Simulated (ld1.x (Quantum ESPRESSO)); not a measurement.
Ra (Z = 88): TM pseudisation with PBE, fully relativistic reference atom.

```
Element                 : radium (Ra)
Generator               : ld1.x (Quantum ESPRESSO) 7.5
Type                    : norm-conserving Troullier–Martins (Kleinman–Bylander form)
Functional              : PBE
Relativity              : fully relativistic
Frozen core             : [Xe] 4f14 5d10 6s2
Valence charge          : 8
Reference configuration : 6p6 6d1 7s1 7p0
Partial waves           : 6p (bound): rc 3.25 bohr; 6d (bound): rc 4.20 bohr; 7s (bound): rc 3.75 bohr
Local potential         : the s channel
Core correction         : a·sin(br)/r model core inside 1.60 bohr
```

Open shells are filled in proportion to 2j + 1 (rel_dist='average').

Poles of the logarithmic derivatives, all-electron (AE) and pseudo (PS). s: poles at -2.5, 0.5, 3.6 (AE) and 0.4, 2.2, 4.6 (PS) Ry. p1/2: poles at -1.5, 1.0, 4.3 (AE) and -1.5, 1.5 (PS) Ry. p3/2: poles at -1.0, 1.3, 4.7 (AE) and -1.0, 1.8 (PS) Ry. d3/2: poles at 0.2, 2.5 (AE) and 0.2, 3.0 (PS) Ry. d5/2: poles at 0.3, 2.6 (AE) and 0.3, 3.0 (PS) Ry. Test radius 4.56 bohr.

- Cutoffs needed: 10 Ry and 15 Ry (the cutoffs (Ry, on a coarse ladder) from which the occupation-weighted sum of valence levels, in a spherical-Bessel basis at the reference potential, stays within 10 and 1 mRy of its value at 400 Ry)
- Ghost test: no extra level below or beside the all-electron valence levels (p1/2, p3/2, d3/2, d5/2, s, f tested) (spherical-Bessel basis up to 400 Ry, 20 bohr box)
- Largest excitation error: -398 meV (all-electron minus pseudo) for 6p6 6d0 7s0 7p1, out of 7 test configurations

The calculation behind this needed 3.7 s of wall time on one thread (processor not recorded).
